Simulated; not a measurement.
Q: All-electron atom: the astatine ion At4+ in [Hg] 6p1 (the NIST ground configuration). All-electron calculation, Dirac Kohn-Sham, PBE, spin-unpolarised, spherical densities, finite nucleus; open shells fill j = l - 1/2 first; Fermi nuclear charge, rms radius 5.5391 fm. Program: a radial shooting solver on a logarithmic mesh with Libxc functionals. Some entries of the table are withheld. Estimate them.

| orbital | occ. | eigenvalue (hartree) | <1/r> (bohr^-1) | <r^2> (bohr^2) |
|---|---|---|---|---|
| 1s1/2 | 2 | -3517.411 | 107.1 | 0.0003254 |
| 2s1/2 | 2 | -638.3827 | 26.67 | 0.004856 |
| 2p1/2 | 2 | -614.3018 | 26.64 | 0.003395 |
| 2p3/2 | 4 | -518.7635 | 20.80 | 0.004571 |
| 3s1/2 | 2 | -156.9011 | 9.767 | 0.03142 |
| 3p1/2 | 2 | -145.9168 | 9.680 | 0.02844 |
| 3p3/2 | 4 | -124.3800 | 8.150 | 0.03470 |
| 3d3/2 | 4 | -106.3768 | 8.051 | 0.02633 |
| 3d5/2 | 6 | -101.8473 | 7.719 | 0.02801 |
| 4s1/2 | 2 | -38.12442 | 4.162 | 0.1490 |
| 4p1/2 | 2 | -33.28989 | 4.054 | 0.1503 |
| 4p3/2 | 4 | -27.91129 | 3.526 | 0.1802 |
| 4d3/2 | 4 | -20.04560 | 3.335 | 0.1846 |
| 4d5/2 | 6 | -19.04234 | 3.218 | 0.1947 |
| 4f5/2 | 6 | -8.79351 | 2.906 | 0.2043 |
| 4f7/2 | 8 | -8.55474 | 2.862 | 0.2100 |
| 5s1/2 | 2 | -8.35295 | 1.770 | 0.6972 |
| 5p1/2 | 2 | (1) | 1.653 | 0.7828 |
| 5p3/2 | 4 | (2) | 1.460 | 0.9498 |
| 5d3/2 | 4 | -3.05261 | 1.207 | 1.358 |
| 5d5/2 | 6 | -2.90605 | 1.165 | 1.444 |
| 6s1/2 | 2 | -2.10909 | 0.7182 | 3.671 |
| 6p1/2 | 1 | -1.65897 | (3) | 4.652 |
| 6p3/2 | 0 | -1.48868 | (4) | 5.570 |

A: 
(1) 5p1/2 eigenvalue (hartree): -6.62302
(2) 5p3/2 eigenvalue (hartree): -5.52551
(3) 6p1/2 <1/r> (bohr^-1): 0.6322
(4) 6p3/2 <1/r> (bohr^-1): 0.5704

Time and hardware: the calculation behind this needed 0.16 s of wall time on one thread (processor not recorded).
